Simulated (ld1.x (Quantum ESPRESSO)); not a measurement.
The numbers below are computed, except where a source is named.
**Hardness and transferability of assorted potentials**

Generated with ld1.x 7.5 (TM, RRKJ, ultrasoft, PAW), atompaw 4.2 or ONCVPSP 4.0.1. The cutoff is in Ry: for ld1.x and atompaw files where the sum of valence levels is converged to 10 mRy in a Bessel basis, for ONCV files where the hardest occupied wave has 1 mHa per electron of residual kinetic energy. The error is the largest all-electron minus pseudo excitation energy over each file’s own four to seven test configurations (ionisations up to +4, promotions, holes and added fractions of an electron), all of which were solved. The labels leave out finer settings (local radius, basis sizes, second energies), which also bear on the numbers. Spin-polarised tests are not counted. The rows are a selection from randomly drawn settings: files with unsolved tests, undetermined cutoffs or missed reference levels are left out.

A true bound ghost makes a file unfit for plane-wave use even where its test errors are small: the radial tests pick states by their node count and pass the ghost by.

```tsv
element	potential	cutoff (Ry)	largest error (meV)	bound ghosts
Ne	TM, PBEsol, non-relativistic, rc 0.60/2.02 (sp), local p, core correction no, reference 2s2 2p5	200	+7400	none
S	TM, PBE, scalar-relativistic, rc 1.55/1.80/1.65 (spd), local s, core correction yes, reference 3s1.75 3p4.25	35	+184	none
Br	PAW, PBEsol, scalar-relativistic, rc 1.40/1.60 (sp), local smoothed, core correction yes, reference 4s1.5 4p5.5	18	-190	none
Nb	TM, Wu–Cohen, non-relativistic, rc 1.80/2.06/2.30 (spd), local smoothed, core correction yes, reference 4s2 4p6 4d5 5s0 5p0	40	-395	none
Mo	TM, LDA (PZ), scalar-relativistic, rc 1.50/2.00/1.60/1.65 (spdf), local d, core correction no, reference 4s2 4p6 4d3 5s0 5p0	60	+235	none
At	TM, PBE, scalar-relativistic, rc 1.70/1.65/1.80 (spd), local p, core correction no, reference 6s2 6p4	45	+54	s, d
```

Fill in the row for Ag: TM, PBE, scalar-relativistic, rc 0.85/1.15/1.60 (spd), local d, core correction yes, reference 4s2 4p6 4d9.5 5s0 5p0.

cutoff 160 Ry, largest error -6.6 meV, bound ghosts: none.

Timing: 7 timed runs behind this needed 0.53 to 1.8 s of wall time each (median 1.4 s), on one thread (processor not recorded).
